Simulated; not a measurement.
Ta, 73 electrons, occupied as [Xe] 4f14 5d3 6s2.

Method: scalar-relativistic Kohn-Sham, PBE, spin-unpolarised, spherical densities, finite nucleus; Fermi nuclear charge, rms radius 5.3507 fm; computed with a radial shooting solver on a logarithmic mesh with Libxc functionals.

Energy parts (eV):
part                       energy
total                  -424559.79
kinetic                 466314.75
electron-nucleus      -1048405.39
Hartree                 166103.93
exchange-correlation     -8573.07

Orbitals (lengths in bohr, moments of r in powers of bohr; r(max) is where P^2 peaks; r(90%) holds 90 % of the orbital's charge):
1s: occ. 2; eigenvalue (eV) -67346.67; <r^2> 0.0004788; <1/r> 85.40; r(max) 0.01168; r(90%) 0.0340
2s: occ. 2; eigenvalue (eV) -11571.55; <r^2> 0.007376; <1/r> 19.96; r(max) 0.06686; r(90%) 0.122
2p: occ. 6; eigenvalue (eV) -10142.87; <r^2> 0.006083; <1/r> 18.15; r(max) 0.05476; r(90%) 0.115
3s: occ. 2; eigenvalue (eV) -2650.877; <r^2> 0.04796; <1/r> 7.387; r(max) 0.1887; r(90%) 0.300
3p: occ. 6; eigenvalue (eV) -2225.745; <r^2> 0.04865; <1/r> 6.836; r(max) 0.1865; r(90%) 0.306
3d: occ. 10; eigenvalue (eV) -1729.057; <r^2> 0.04038; <1/r> 6.463; r(max) 0.1520; r(90%) 0.288
4s: occ. 2; eigenvalue (eV) -540.4432; <r^2> 0.2377; <1/r> 3.134; r(max) 0.4289; r(90%) 0.659
4p: occ. 6; eigenvalue (eV) -400.9446; <r^2> 0.2706; <1/r> 2.851; r(max) 0.4496; r(90%) 0.709
4d: occ. 10; eigenvalue (eV) -222.2024; <r^2> 0.3173; <1/r> 2.532; r(max) 0.4614; r(90%) 0.785
4f: occ. 14; eigenvalue (eV) -24.7098; <r^2> 0.5210; <1/r> 2.002; r(max) 0.4413; r(90%) 1.07
5s: occ. 2; eigenvalue (eV) -72.9718; <r^2> 1.361; <1/r> 1.212; r(max) 0.9885; r(90%) 1.58
5p: occ. 6; eigenvalue (eV) -39.4026; <r^2> 1.903; <1/r> 1.013; r(max) 1.124; r(90%) 1.90
5d: occ. 3; eigenvalue (eV) -3.5927; <r^2> 6.319; <1/r> 0.5937; r(max) 1.581; r(90%) 3.70
6s: occ. 2; eigenvalue (eV) -5.4405; <r^2> 12.44; <1/r> 0.3827; r(max) 2.770; r(90%) 4.91

The highest occupied level is 5d at -3.593 eV. The electron density at the nucleus is 1.395e+06 e/bohr^3 (large components only). For comparison, the ionisation energy in NIST's Atomic Spectra Database is 7.550 eV (measured). In exact Kohn-Sham theory the highest level is minus the ionisation energy, but local and semilocal functionals leave it too shallow, through self-interaction and a potential that decays too fast; potentials with the right tail come closer.

Beside tabulated values, note that spin-unpolarised runs miss the spin-polarisation part of the exchange energy of open shells.

The calculation behind this needed 0.21 s of wall time on one thread (processor not recorded).
